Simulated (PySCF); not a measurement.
## propyl lactate: 4 charge schemes on one density

Compound: propyl lactate, C₆H₁₂O₃.
Cartesian coordinates in Å at the PBE0-D3(BJ)/def2-SVP level; atoms count from 1:
```
atom  x, y, z in Å
C1    -3.4703    0.1605   -0.4670
C2    -2.0484    0.5996   -0.1573
C3    -1.0262   -0.3803   -0.6958
O4     0.3123    0.0658   -0.4640
C5     0.8424   -0.2002    0.7216
O6     0.2774   -0.7908    1.6115
C7     2.2605    0.3172    0.8748
C8     3.1745   -0.2172   -0.2186
O9     2.7307   -0.0243    2.1383
H10   -3.6374    0.0628   -1.5518
H11   -3.6997   -0.8132   -0.0058
H12   -4.2015    0.8872   -0.0846
H13   -1.8483    1.5934   -0.5911
H14   -1.9088    0.6885    0.9318
H15   -1.1573   -1.3720   -0.2363
H16   -1.1076   -0.4784   -1.7879
H17    2.1910    1.4203    0.7668
H18    2.8415    0.1136   -1.2119
H19    3.1950   -1.3171   -0.1911
H20    4.1963    0.1466   -0.0420
H21    1.9905   -0.4672    2.5826
```

Density: PBE0/pcSseg-1 (PySCF); schemes: Mulliken, IAO, Hirshfeld and ESP-fitted. One conformer (not necessarily the lowest) at the PBE0-D3(BJ)/def2-SVP geometry, without solvent, vibrations or thermal averaging.

Which atoms carry the lowest charge in the Mulliken, IAO, Hirshfeld and ESP-fitted schemes?

The schemes don't all agree: Mulliken O4 (-0.467); IAO O9 (-0.553); Hirshfeld O6 (-0.237); ESP-fitted O9 (-0.668).

Do the Mulliken, IAO, Hirshfeld and ESP-fitted schemes agree on where the charge is highest?

The schemes don't all agree: Mulliken C5 (+0.469); IAO C5 (+0.504); Hirshfeld C5 (+0.217); ESP-fitted C7 (+0.515).

For which atoms does the sign change between the 4 schemes (beyond +0.03 e in one, beyond −0.03 e in another)?

C2, C3 and H17. Atomic charges aren't observables, and each scheme defines them in its own way.

Give the atomic charges in each scheme.

In e:

| atom | environment | Mulliken | IAO | Hirshfeld | ESP-fitted |
| --- | --- | --- | --- | --- | --- |
| C1 | methyl carbon | -0.301 | -0.411 | -0.108 | -0.386 |
| C2 | chain CH2 carbon | -0.309 | -0.259 | -0.073 | +0.081 |
| C3 | sp3 carbon bound to oxygen | +0.062 | -0.057 | +0.011 | +0.067 |
| O4 | ester single-bonded oxygen | -0.467 | -0.331 | -0.083 | -0.385 |
| C5 | ester carbonyl carbon | +0.469 | +0.504 | +0.217 | +0.438 |
| O6 | ester carbonyl oxygen | -0.440 | -0.469 | -0.237 | -0.469 |
| C7 | carbinol carbon (C–OH) | +0.021 | +0.060 | +0.036 | +0.515 |
| C8 | methyl carbon | -0.246 | -0.420 | -0.124 | -0.372 |
| O9 | alcohol oxygen | -0.430 | -0.553 | -0.233 | -0.668 |
| H10 | methyl hydrogen | +0.113 | +0.134 | +0.040 | +0.091 |
| H11 | methyl hydrogen | +0.120 | +0.139 | +0.043 | +0.098 |
| H12 | methyl hydrogen | +0.128 | +0.148 | +0.047 | +0.114 |
| H13 | methylene hydrogen | +0.129 | +0.137 | +0.038 | +0.029 |
| H14 | methylene hydrogen | +0.144 | +0.146 | +0.037 | +0.038 |
| H15 | methylene hydrogen | +0.131 | +0.146 | +0.040 | +0.088 |
| H16 | methylene hydrogen | +0.129 | +0.150 | +0.049 | +0.086 |
| H17 | methine hydrogen | +0.134 | +0.141 | +0.041 | -0.034 |
| H18 | methyl hydrogen | +0.124 | +0.148 | +0.040 | +0.074 |
| H19 | methyl hydrogen | +0.113 | +0.142 | +0.040 | +0.100 |
| H20 | methyl hydrogen | +0.137 | +0.153 | +0.048 | +0.120 |
| H21 | hydroxyl hydrogen | +0.238 | +0.352 | +0.135 | +0.375 |

Mean size of the charges over all atoms: IAO 0.238 e, ESP-fitted 0.220 e, Mulliken 0.209 e, Hirshfeld 0.082 e. Each set sums to the total charge, 0, to within 0.001 e. The Hirshfeld scheme divides the density at each point in proportion to the densities of the neutral, spherically averaged free atoms.

How closely do the schemes follow one another over all atoms?

Correlation coefficient and root-mean-square difference: IAO with Hirshfeld 0.97, 0.180 e; Mulliken with IAO 0.97, 0.073 e; Mulliken with Hirshfeld 0.94, 0.153 e; Hirshfeld with ESP-fitted 0.89, 0.203 e; IAO with ESP-fitted 0.87, 0.144 e; Mulliken with ESP-fitted 0.83, 0.163 e.

Sum the charges by element.

```tsv
element	atoms	Mulliken	IAO	Hirshfeld	ESP-fitted
C	6	-0.304	-0.584	-0.043	+0.344
O	3	-1.337	-1.353	-0.553	-1.522
H	12	+1.640	+1.937	+0.596	+1.179
```

How many electrons does the Hirshfeld scheme count on O9?

Z − q = 8 − (-0.233) = 8.233.

Time and hardware: the PBE0/pcSseg-1 NMR shielding run behind this (21 atoms in its input) took 61 s on one thread of Arm Neoverse N1, with a peak memory of 0.98 GiB. The host was shared, so the time is rough.
